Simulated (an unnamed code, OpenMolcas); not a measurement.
# C5H9NO (N-methylpyrrolidone (NMP)): methods side by side

C5H9NO has 16 atoms, charge 0, and is taken as a singlet. SMILES: `CN1CCCC1=O`. Geometry: relaxed at PBE0-D4/def2-TZVP. This is one conformer, not always the lowest.

```xyz
16

C    -0.4412   -1.7149   -1.1813
N    -0.1554   -0.5170   -0.4502
C     0.8833   -0.4493    0.5473
C     0.9445    1.0409    0.8908
C    -0.4566    1.5455    0.5689
C    -0.9857    0.5619   -0.4573
O    -1.9756    0.6868   -1.1448
H    -1.2920   -1.5145   -1.8321
H     0.4168   -2.0165   -1.7895
H    -0.6950   -2.5420   -0.5081
H     0.6252   -1.0622    1.4233
H     1.8298   -0.8283    0.1506
H     1.6751    1.5321    0.2445
H     1.2458    1.2125    1.9240
H    -0.4952    2.5616    0.1781
H    -1.1239    1.5033    1.4357
```

Quantity: the energy change with the C4–H13 bond stretched from 1.092 to 1.256 Å, in eV. The values are calculated.

```csv
level,kind,program,value (eV),CPU time (all runs)
BLYP/6-31G* (spherical functions) (restricted),GGA,unnamed code,0.27,30 s
PBE/6-31G* (spherical functions) (restricted),GGA,OpenMolcas,0.27,-
M06-L/6-31G* (spherical functions) (restricted),meta-GGA,OpenMolcas,0.31,-
TPSS/6-31G* (spherical functions) (restricted),meta-GGA,OpenMolcas,0.29,-
B3LYP/6-31G* (spherical functions) (restricted),global hybrid,unnamed code,0.31,39 s
BHLYP/6-31G* (spherical functions) (restricted),global hybrid,OpenMolcas,0.37,-
CAM-B3LYP/6-31G* (spherical functions) (restricted),range-separated hybrid,unnamed code,0.33,43 s
CCSD/6-31G* (spherical functions) (restricted),coupled cluster or CI,unnamed code,0.31,3.3 min
```

The first shape isn't each level's own minimum. The values span 0.27 to 0.37 eV. Times are those of the runs behind each value, whatever else they computed, on shared processors of several kinds: orders of magnitude only.
